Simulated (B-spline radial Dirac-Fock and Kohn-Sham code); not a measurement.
Atomic SCF run for Mt

ΔSCF core binding energies without Breit or QED terms, calculated with a B-spline atomic structure program. Keys: rel is the Hamiltonian (dirac, or spin-free x2c and nr, where L3 and M5 stand for the whole 2p and 3d shells), method is hf or an exchange,correlation pair (spin-unpolarised, also for the hole states), nuc the nuclear model, radius_factor scales its radius, rmax is the box in bohr, h the logarithmic mesh step, order the B-spline order, points the quadrature points per cell, c_factor scales the speed of light, and damp, ndamp, maxit and tol steer the iteration. The run stops when the commutator error falls below 10·tol·max(1, Z/10), or the numerical noise floor, and the energy has settled to about 1e-8 Ha; the virial ratio is −V/T.

Input (task.json):

```json
{"items": [{"Z": 109, "q": 0, "cfg": [[1, 0, 2], [2, 0, 2], [2, 1, 6], [3, 0, 2], [3, 1, 6], [3, 2, 10], [4, 0, 2], [4, 1, 6], [4, 2, 10], [4, 3, 14], [5, 0, 2], [5, 1, 6], [5, 2, 10], [5, 3, 14], [6, 0, 2], [6, 1, 6], [6, 2, 7], [7, 0, 2]], "A": 277, "rrms": 6.0196, "do": "settings", "holes": ["K", "L3", "M5"],
  "settings": [{"rel": "dirac", "method": "hf", "nuc": "fermi", "radius_factor": 1.0, "rmax": 45.0, "h": 0.3, "order": 7, "points": 10, "c_factor": 1.0, "maxit": 60, "damp": 0.5, "ndamp": 3, "tol": 1e-08}]}]}
```

Command: `python xray2_run.py task.json out`

Ground-state iterations:

```
iter   energy (Ha)        error
   1   -43918.91994899  7.65e+00
   2   -43924.33926581  5.07e-01
   3   -43925.64134005  1.58e-01
   4   -43925.66926420  6.84e-02
   5   -43925.67292906  1.18e-02
   6   -43925.67322826  1.65e-03
   7   -43925.67324125  1.69e-04
   8   -43925.67324152  3.32e-05
   9   -43925.67324153  1.83e-05
  10   -43925.67324154  7.18e-07
```

The ground state converged in 10 iterations, with total energy -43925.67324 Ha, virial ratio 1.72253 and highest orbital energy -9.55 eV. ΔSCF binding energies: K (1s) 178677.8 eV, L3 (2p3/2) 25644.6 eV, M5 (3d5/2) 5744.8 eV.
